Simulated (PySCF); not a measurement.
Structure elucidation problem

An unknown has the formula C6H13FOSi. Its calculated NMR data are:

¹H NMR (400 MHz, computed): δ 6.58 (m, 1H), 5.22 (m, 2H), 4.37 (q, 2H), 3.96 (s, 2H), 3.58 (s, 3H), 0.25 (t, 3H).

¹³C{¹H} NMR (computed): δ 147.4 (C), 144.6 (CH), 85.0 (CH2), 76.4 (CH2), 60.2 (CH3), -3.0 (CH3).

Single conformer, no relativistic terms, no solvent model, rapidly exchanging positions averaged. GFN2-xTB structure; PBE0/pcSseg-1 with gauge-including orbitals; PySCF.

Referencing at the same level of theory: ¹H (σ = 31.72 ppm) and ¹³C (σ = 186.93 ppm) vs TMS.

Question: Propose a structure and justify it.

Answer: 
Rings plus π bonds: 1 (no ring in the answer). 6 carbon signals for 6 carbons: no two carbons are equivalent. Carbon types of the structure: 1 × C, 1 × CH, 2 × CH2, 2 × CH3, leaving 2 H on heteroatoms. δC 147.4: fully substituted alkene carbon; as expected for a trigonal carbon in a double bond. δC 144.6: alkene CH; an sp2 carbon of a C=C bond. δC 85.0: allylic sp3 CH2 bonded to F; pulled downfield by the heteroatom. δC 76.4: allylic sp3 CH2 bonded to O; the inductive effect lowers its shielding. δC 60.2: methyl carbon bonded to O; pulled downfield by the heteroatom. δC -3.0: methyl carbon bonded to Si; an electropositive neighbour leaves it electron-rich and shielded. δH 6.58: hydrogen on an alkene CH; attached to an sp2 carbon and in the plane of the double bond.

Structure: `COC/C(=C\CF)[SiH2]C`.

The data come from this structure; uniqueness wasn't tested.

Splittings by ¹⁹F in the carbon and heteronuclear signals aren't shown, as no couplings were computed. Shifts are as computed. Against solution values, carbons near 30 ppm lie about +3 ppm off and those near 130 ppm about +5 ppm. Of 1309 compounds with measured shifts, 239 miss one by over three times the rms of a fit or turn the order of signals round; such compounds aren't used in these exercises. No couplings were computed; multiplicities are counted from neighbouring protons, with m where these are inequivalent, close in shift, in a saturated or five-membered ring or joined by F or P, and br s for small geminal =CH2 splittings.

The PBE0/pcSseg-1 NMR shielding run behind this (22 atoms in its input) took 88 s of wall time on one thread of Arm Neoverse N1, with a peak memory of 1 GiB. The host was shared with other jobs.
